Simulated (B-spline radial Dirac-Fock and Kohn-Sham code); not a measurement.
What relativity does to the binding energies of Np³⁴⁺

System: neptunium as Np³⁴⁺, [Kr] 4d10 4f13.

Both columns are ΔSCF binding energies of the configuration average from a radial finite-basis atomic code: non-relativistic Hartree-Fock with a point nucleus, and Dirac-Fock with a finite nucleus and the Coulomb interaction alone, averaged over the two j levels with weights 2j+1.

```tsv
shell	Hartree-Fock (eV)	Dirac-Fock (eV)	shift (eV)	shift (%)
1s	104435.8	120562.0	+16126.17	+15.44
2s	19173.1	23650.7	+4477.63	+23.35
2p	18568.3	20128.7	+1560.42	+8.40
3s	5676.5	6850.3	+1173.80	+20.68
3p	5381.6	5846.1	+464.46	+8.63
3d	4838.4	4830.8	-7.58	-0.16
4s	2197.0	2540.5	+343.56	+15.64
4p	2058.6	2198.0	+139.44	+6.77
4d	1803.3	1811.3	+8.01	+0.44
4f	1454.2	1432.5	-21.71	-1.49
```

Relativity binds 1s, 2s, 2p, 3s, 3p, 4s, 4p, 4d more strongly, among those listed most of all 2s in relative terms, and 3d, 4f more weakly, because the contracted s and p shells screen the nucleus better.

Values without a named source are computed, but for edge energies of neutral atoms, which are taken from tables.
